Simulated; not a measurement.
`C[SiH](F)[SiH2]Cl` → `C[SiH](F)Cl` + `[SiH2]` at 700 K and 1 bar (silylene formation by 1,1-elimination).

Gas-phase electronic energies from the program, PBE0-D4/def2-TZVP geometries. CBS: MP2 limit from def2 TZ/QZ plus the TZ coupled-cluster correction, frozen cores. This one scheme is used for every species. One conformer a species, not always the lowest.

```
            species  CCSD(T)/CBS energy (Eh)  H − E (kJ/mol)  S (J/(mol·K))
`C[SiH](F)[SiH2]Cl`              -1179.51385           265.7          516.5
      `C[SiH](F)Cl`               -889.24457           193.9          410.3
           `[SiH2]`               -290.19011            56.3          240.4
```

H − E and S are ideal-gas, rigid-rotor, harmonic terms from PBE0-D4/def2-TZVP, for one conformer and one mirror image of each species. 1 Eh = 2625.50 kJ/mol, R = 8.31446 J/(mol·K).

**Question.** By hand: ΔE, ΔH, ΔS and ΔG.

**Answer.** ΔE = (-889.24457) + (-290.19011) − (-1179.51385) = 0.07917 Eh = 207.9 kJ/mol. Δ(H − E) = 193.9 + 56.3 − 265.7 = -15.5, so ΔH = 192.4 kJ/mol. ΔS = 410.3 + 240.4 − 516.5 = 134.2 J/(mol·K). ΔG = 192.4 − 700 × (134.2)/1000 = 98.5 kJ/mol.

**Question.** By hand: the equilibrium constant, and the temperature at which ΔG would vanish if ΔH and ΔS stayed fixed.

**Answer.** log₁₀ K = −ΔG/(RT ln 10) = -7.4. ΔG = 0 at ΔH/ΔS = 1434 K.

The number of gas molecules changes by +1, which sets the sign of ΔS. A doubt of 5 kJ/mol in ΔE shifts log₁₀ K by 0.4 here. Other conformers and mirror images would add mixing entropy, several J/(mol·K) or more a flexible species. Modes under 60 cm⁻¹, often nearly free rotors, make the harmonic entropy too high. These are equilibria of isolated gas molecules and say nothing of rates. Largest T1 diagnostic: 0.014 (customary marks: 0.02 for closed shells, 0.045 for open ones).

Wall-clock times of runs on species here (3 to 11 atoms): PBE0-D4/def2-TZVP relaxation (3 runs), 1.3 to 30 s each; PBE0-D4/def2-TZVP vibrational analysis (3 runs), 0.9 s to 2.2 min each. They ran on 2 to 4 threads of Intel Xeon at 2.8 GHz (where recorded). Some hosts were shared, so the times are rough. The program was a development build.
